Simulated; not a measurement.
Reactions of C$_{8}$H$_{18}$, SMILES `CCCC(C)CCC`.

Calculated with an electronic-structure code (gas phase, PBE0-D4/def2-TZVP geometries, no zero-point term in ΔE). CCSD(T)/CBS is the MP2 limit (def2-TZVPP, def2-QZVPP) plus CCSD(T) − MP2 in def2-TZVPP, frozen cores. This one scheme is used for every species. DFT in def2-TZVPP. B3LYP here is the variant with VWN-RPA as its local correlation; programs differ in this. Elements past krypton have def2 core potentials. For Ge, In outer-core shells are correlated without core-valence functions, which leaves a few kJ/mol of doubt a bond. Scalar relativity is left out up to krypton. One conformer a species, not always the lowest.

```csv
reaction,B3LYP-D4 (kJ/mol),CCSD/CBS(def2) (kJ/mol),CCSD(T)/CBS(def2) (kJ/mol)
`CCCC(C)CCC` + `[OH][Al]([Cl])[Cl]` → `CC[O][Al]([Cl])[Cl]` + `CCCC(C)C`,33,44,45
`CCCC(C)CCC` + `B1CN1` → `CC1BN1` + `CCCC(C)CC`,-10,-8,-8
`CCCC(C)CCC` + ethanol → `CCCOCC` + `CCCCC`,25,34,36
`CCCC(C)CCC` + `[F][In]([F])[SH]` → `C[S][In]([F])[F]` + `CCCC(C)CC`,11,16,16
`CCCC(C)CCC` → `CCC(C)(CC)CC`,1,0,-3
`CCCC(C)CCC` → `CC(C)CCC(C)C`,-7,-8,-9
`CCCC(C)CCC` + `CNBCl` → `CCN(C)BCl` + `CCCC(C)C`,12,16,14
`CCCC(C)CCC` + `CN(C)C=O` → `CCCC(=O)N(C)C` + `CCCCC`,-11,-11,-9
`CCCC(C)CCC` + `[SiH3][GeH2][SH]` → `C[SiH2][GeH2][SH]` + `CCCCCCC`,-45,-42,-41
`CCCC(C)CCC` + `NCN` → `CCNCN` + `CCCC(C)C`,20,24,25
```

Largest T1 diagnostic: 0.016, for `[F][In]([F])[SH]`.

Wall-clock times of runs on species here (5 to 26 atoms): PBE0-D4/def2-TZVPP single point (23 runs), 1.1 to 20 s each on 2 to 6 threads, plus one NVIDIA H100 GPU for 10 of the runs; CCSD(T)/def2-QZVPP single point, 8.6 min on 2 threads. They ran on various AMD EPYC, Arm Neoverse and Intel Xeon processors (where recorded). Some hosts and some GPUs were shared, and the program was a development build.
